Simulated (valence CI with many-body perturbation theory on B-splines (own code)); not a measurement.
The numbers below are computed, except where a source is named.
A CI+MBPT run for Ra⁸²⁺

Method: relativistic CI+MBPT: four valence electrons over a frozen Dirac-Fock core [He], radial functions for each j: 11 s, 11 p, 9 d, 7 f, 5 g, 2 h, 1 i, with the one-electron correlation potential Σ1 (screened to all orders), the two-electron term Σ2, the three-electron term Σ3, Breit, model QED; selected single and double excitations, second order for the rest (own B-spline code, finite nucleus).

Command, and the settings that its task file holds:

```sh
python run_cv.py task.json out
```

```
atom Ra  Z=88  mass_number=226  rms_radius_fm=5.7211
core [He]
valence 2s2 2p2
avg = 1
basis = L
breit = 1
cap = 40000
capref = 1200
cscale = 1
de = 0.0
dress = 0
eps = 2e-08
h = 0.27
hh = 1
l2 = 3
lcore = 6
maxit = 60
n2 = 5
natural = 1
nlev = 60
nno = [7, 7, 6, 5, 4, 2, 1]
nroot = 26
nsp = [4, 4, 3, 2, 1, 0, 0]
pt2 = 1
qed = 1
rpa = 1
s1 = 1
s2 = 1
s3 = 1
screen = 1
tol = 2e-05
```

It took 3.9 min on 1 thread of Arm Neoverse V1 (shared host).

Log. The first blocks belong to the next ion, which gives the ionisation energy. Fields: 2J, parity (1 odd), roots, reference size, generating configurations, candidates as configurations/state functions, variational space P, stored matrix elements, Davidson steps; e2 is the range of second-order energies in hartree. The first line gives the box (bohr), its intervals, the orbitals and the steps of their self-consistent field. Window is the range of levels sought, series limit the energy at which the first omitted orbital would enter, core excitation an estimate of the first excitation out of the core, left out the lowest levels not solved, and shifts from estimates the range by which levels moved from their first estimate, all in cm⁻¹.

```
rmax 1.0 intervals 53 orbitals 81 references ['2s2 2p2', '2s 2p3', '2p4'] scf 2 t 0.5
2J=1 par=1 roots 2 ref 40 generators 2 cand 2895/4152 P 1798/2732 nnz 1.5e+06 it 4
2J=1 par=1 roots 2 ref 40 generators 2 cand 1129/1460 P 2039/3114 nnz 2e+06 it 4
   second order: generators 2 cand 888/1078 e2 -0.00000 -0.00000
reference levels 672, estimated 464, window 160816362 1/cm; series limit 193153901, core excitation 699525758
2J=0 par=0 roots 12 ref 38 generators 12 cand 19796/32831 P 5359/7999 nnz 3.6e+06 it 5
2J=0 par=0 roots 12 ref 38 generators 17 cand 18576/30758 P 13183/21724 nnz 2.2e+07 it 6
   second order: generators 20 cand 12938/21300 e2 -0.00003 -0.00000
2J=2 par=0 roots 19 ref 82 generators 13 cand 25049/92267 P 2719/7999 nnz 5.1e+06 it 5
2J=2 par=0 roots 19 ref 82 generators 19 cand 25671/92983 P 11305/40000 nnz 7.8e+07 it 8
   second order: generators 22 cand 19435/69469 e2 -0.00053 -0.00011
2J=4 par=0 roots 20 ref 91 generators 14 cand 27929/131845 P 2519/8000 nnz 5.5e+06 it 5
2J=4 par=0 roots 20 ref 91 generators 19 cand 29356/142708 P 9694/39995 nnz 8.3e+07 it 7
   second order: generators 23 cand 24787/125317 e2 -0.00154 -0.00034
2J=4 par=1 roots 19 ref 99 generators 14 cand 27919/131668 P 2406/7999 nnz 5.7e+06 it 6
2J=4 par=1 roots 19 ref 99 generators 18 cand 26721/127405 P 9483/39999 nnz 8.3e+07 it 8
   second order: generators 23 cand 22323/110532 e2 -0.00128 -0.00027
2J=2 par=1 roots 20 ref 88 generators 15 cand 25145/92424 P 2855/7995 nnz 5.1e+06 it 7
2J=2 par=1 roots 20 ref 88 generators 20 cand 25693/93153 P 11778/39998 nnz 7.7e+07 it 7
   second order: generators 25 cand 21003/74291 e2 -0.00052 -0.00008
2J=6 par=1 roots 9 ref 76 generators 8 cand 24454/130306 P 2569/7998 nnz 5.6e+06 it 5
2J=6 par=1 roots 9 ref 76 generators 12 cand 25940/143506 P 9104/39998 nnz 9.1e+07 it 7
   second order: generators 17 cand 24636/138625 e2 -0.00050 -0.00020
2J=0 par=1 roots 8 ref 34 generators 7 cand 14817/23681 P 5196/8000 nnz 3.7e+06 it 5
2J=0 par=1 roots 8 ref 34 generators 12 cand 15124/23503 P 10774/17496 nnz 1.6e+07 it 6
   second order: generators 14 cand 9546/14007 e2 -0.00002 -0.00000
2J=6 par=0 roots 9 ref 61 generators 6 cand 23063/125332 P 2358/7999 nnz 5.8e+06 it 6
2J=6 par=0 roots 9 ref 61 generators 11 cand 28743/161684 P 8222/39997 nnz 9.8e+07 it 8
   second order: generators 13 cand 25416/139874 e2 -0.00052 -0.00022
2J=8 par=1 roots 3 ref 44 generators 3 cand 14324/79616 P 2345/8000 nnz 6e+06 it 5
2J=8 par=1 roots 3 ref 44 generators 5 cand 17067/99195 P 6827/31706 nnz 7.9e+07 it 8
   second order: generators 7 cand 12585/75489 e2 -0.00006 -0.00004
2J=8 par=0 roots 4 ref 28 generators 2 cand 12606/78074 P 2310/7998 nnz 6.3e+06 it 5
2J=8 par=0 roots 4 ref 28 generators 5 cand 16354/98618 P 6711/35175 nnz 1e+08 it 5
   second order: generators 5 cand 11953/71441 e2 -0.00007 -0.00003
2J=10 par=0 roots 2 ref 8 generators 2 cand 8571/47681 P 2321/8000 nnz 8e+06 it 4
2J=10 par=0 roots 2 ref 8 generators 2 cand 7374/42183 P 4581/21162 nnz 5.4e+07 it 5
   second order: generators 3 cand 8689/57433 e2 -0.00005 -0.00003
left out: unestimated 181799110, estimated 169132125, shifts from estimates -92 to 146
operators 0.2
```

The Davidson iterations converged.

No measured spectrum was set against this ion. As an estimate, large intervals hold to a few tenths of a per cent, small ones and those within an open d or f shell to about a per cent. Among the levels kept, up to 280 cm⁻¹ of a level comes from second order outside the variational space, and about a tenth of that is noise between levels of different J, which matters for small intervals.

- Valence energy: -4216.287 hartree
- Ionisation energy: 27832 eV (NIST: 27830 ± 170 eV (theoretical))
- Reference configurations for the orbitals: 2s2 2p2, 2s 2p3, 2p4
- Radial orbitals: 81
- Box radius: 1.016 bohr
- Largest variational space: 40000
- Lowest levels: (2s^2 2p1/2^2) J=0 0.0, (2s^2 2p1/2 2p3/2) J=1 3207.8, (2s^2 2p1/2 2p3/2) J=2 3225.1, (2s 2p1/2^2 2p3/2) J=2 3615.3, (2s 2p1/2^2 2p3/2) J=1 3727.2, (2s^2 2p3/2^2) J=2 6474.4, (2s^2 2p3/2^2) J=0 6556.0, (2s 2p1/2 2p3/2^2) J=2 [a] 6789.8, (2s 2p1/2 2p3/2^2) J=3 6836.4, (2s 2p1/2 2p3/2^2) J=0 6925.4, (2s 2p1/2 2p3/2^2) J=1 [a] 6953.8, (2s 2p1/2 2p3/2^2) J=2 [b] 6959.9, (2s 2p1/2 2p3/2^2) J=1 [b] 6966.3, (2p1/2^2 2p3/2^2) J=2 7390.6 eV

Levels are named by their leading jj configuration (3d3/2^4 stands for four electrons in 3d with j = 3/2), which in mixed levels can hold well under half, so a name can repeat and another be missing. Letters in brackets count levels of one name in rising energy.
